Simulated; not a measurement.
Values are calculated unless marked as measured or tabulated.
Trend from Rf4+ to Hs4+: ionisation energy by Delta-SCF between NIST ground configurations, and size. Level of theory: scalar-relativistic Kohn-Sham, SCAN, spin-polarised, spherical densities, finite nucleus; open shells are filled with parallel spins first (spin-orbit coupling, left out, can overturn this in heavy ions); meta-GGA in the generalised Kohn-Sham scheme; Fermi nuclear charge, rms radius of each element as measured or else 0.836 A^(1/3) + 0.57 fm (a radial shooting solver on a logarithmic mesh with Libxc functionals).

\begin{tabular}{lrrrrrr}
species & configuration & IE (eV) & NIST (eV) & kind & -e(HOMO) (eV) & r at 0.001 e/bohr^3 (bohr) \\ \hline
Rf4+ & [Rn] 5f14 & 65.837 & 64 & theory & 56.518 (5f) & 3.04 \\
Db4+ & [Rn] 5f14 6d1 & 44.199 & 43 & theory & 38.761 (6d) & 3.24 \\
Sg4+ & [Rn] 5f14 6d2 & 46.920 & 47.2 & semi-emp. & 41.233 (6d) & 3.34 \\
Bh4+ & [Rn] 5f14 6d3 & 49.459 & 49.0 & semi-emp. & 43.571 (6d) & 3.38 \\
Hs4+ & [Rn] 5f14 6d4 & 51.946 & 51.2 & semi-emp. & 45.907 (6d) & 3.38 \\
\end{tabular}

Reference values: NIST Atomic Spectra Database (exp. = measured, semi-emp. = semi-empirical, theory = theoretical value adopted there). Open shells are spherical and high-spin; term and fine-structure splittings are not resolved. Spin-orbit splitting is averaged out at the scalar-relativistic level.

Time and hardware: 10 timed runs behind this took 0.33 to 0.34 s of wall time each (median 0.34 s), on one thread (processor not recorded).
